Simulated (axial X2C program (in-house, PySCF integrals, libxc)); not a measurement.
**Spin–orbit effects down a group: molecules with H, PBE0**

Computed with an axial X2C code built on PySCF integrals, spin-free (one-electron X2C) or two-component (2c: spin–orbit coupling with atomic mean-field Coulomb and Gaunt terms, which also bring small scalar terms), in Dyall basis sets with cores contracted in-house; open shells are unrestricted.

Basis sets: At dyall-cv3z, Cl dyall-av3z, F dyall-av3z, H dyall-v3z, I dyall-cv3z, Ts dyall-cv3z.

```csv
molecule,spin-free state,Re (Å),ωe (cm⁻¹),De (eV),2c state,Re 2c (Å),ωe 2c (cm⁻¹),De 2c (eV)
HF,"M_S = 0, Λ = 0",0.919,4144.0,5.92,Ω = 0,0.919,4144.1,5.92
HCl,"M_S = 0, Λ = 0",1.281,2987.1,4.51,Ω = 0,1.281,2986.2,4.51
HI,"M_S = 0, Λ = 0",1.611,2336.7,3.37,Ω = 0,1.615,2313.2,3.12
HAt,"M_S = 0, Λ = 0",1.697,2178.6,3.07,Ω = 0,1.729,2008.4,2.37
TsH,"M_S = 0, Λ = 0",1.807,2018.7,2.77,Ω = 0,1.963,1550.3,1.77
```

Problem. Work out the shifts from the spin-free to the two-component result.

Solution. 

| molecule | 2c state | ΔRe (Å) | Δωe (cm⁻¹) | ΔDe (eV) |
| --- | --- | --- | --- | --- |
| HF | Ω = 0 | 0.000 | 0.1 | 0.00 |
| HCl | Ω = 0 | 0.000 | -0.9 | 0.00 |
| HI | Ω = 0 | 0.004 | -23.5 | -0.25 |
| HAt | Ω = 0 | 0.032 | -170.2 | -0.70 |
| TsH | Ω = 0 | 0.156 | -468.4 | -1.00 |

Shifts of one unit in the last digit are rounding.

Each entry is the lowest single determinant of a limited PBE0 search at one distance. De goes to single-determinant-based atoms at the same level (for ions the charge split of lowest energy) and is withheld (n/a) where an atom does not fit its ground term or J level. Main or longest-lived isotopes. Some light 2c atoms are not at their ground J level, so De misses part of their lowering (0.04 eV or less). The functionals have no current term, which raises determinants with orbital currents.

Run times: 10 timed runs behind this (inputs of 2 atoms) took 0.59 to 6.5 s of wall time each (median 2.1 s), on one thread of various Arm Neoverse and Intel Xeon processors (where recorded). Some hosts were shared with other jobs, which can slow a run.
